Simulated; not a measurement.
Values are calculated unless marked as measured or tabulated.
Md78+, configuration [Ar] 3d5.

Level of theory: non-relativistic Kohn-Sham, PBE, spin-polarised, spherical densities, point nucleus; open shells are filled with parallel spins first (spin-orbit coupling, left out, can overturn this in heavy ions); relativity is left out, which matters for an element this heavy (a radial shooting solver on a logarithmic mesh with Libxc functionals).

Energy parts (hartree):
part                       energy
total                 -25167.1352
kinetic                25165.9231
electron-nucleus      -52819.1554
Hartree                 2755.1401
exchange-correlation    -269.0429

Orbitals (lengths in bohr, moments of r in powers of bohr):
1s up: occ. 1; eigenvalue (hartree) -4710.555; <1/r> 100.4
1s down: occ. 1; eigenvalue (hartree) -4710.533; <1/r> 100.4
2s up: occ. 1; eigenvalue (hartree) -1015.230; <1/r> 24.05
2s down: occ. 1; eigenvalue (hartree) -1013.655; <1/r> 24.08
2p up: occ. 3; eigenvalue (hartree) -993.6491; <1/r> 24.07
2p down: occ. 3; eigenvalue (hartree) -992.5208; <1/r> 24.09
3s up: occ. 1; eigenvalue (hartree) -405.5022; <1/r> 10.03
3s down: occ. 1; eigenvalue (hartree) -404.2673; <1/r> 10.01
3p up: occ. 3; eigenvalue (hartree) -396.2015; <1/r> 9.995
3p down: occ. 3; eigenvalue (hartree) -394.8099; <1/r> 9.965
3d up: occ. 5; eigenvalue (hartree) -380.4670; <1/r> 9.904
3d down: occ. 0; eigenvalue (hartree) -378.5537; <1/r> 9.886
4s up: occ. 0; eigenvalue (hartree) -216.4323; <1/r> 5.399
4s down: occ. 0; eigenvalue (hartree) -215.9978; <1/r> 5.388
4p up: occ. 0; eigenvalue (hartree) -212.1898; <1/r> 5.367
4p down: occ. 0; eigenvalue (hartree) -211.7126; <1/r> 5.356

The highest occupied level is 3d up at -10353.0 eV. Summed over all electrons, <r^2> = 0.2928 bohr^2, which gives a Langevin (diamagnetic) susceptibility term of -0.232 x 10^-6 cm^3/mol. The spin density at the nucleus is -29.49 e/bohr^3 (1s -6.25, 2s -83.19, 3s 59.95). For comparison, the ionisation energy in NIST's Atomic Spectra Database is 10410 eV (theoretical). In exact Kohn-Sham theory the highest level is minus the ionisation energy, but local and semilocal functionals leave it too shallow, through self-interaction and a potential that decays too fast; potentials with the right tail come closer. Spin moment in Bohr magnetons: 5.

The calculation behind this took 0.11 s of wall time on one thread (processor not recorded).
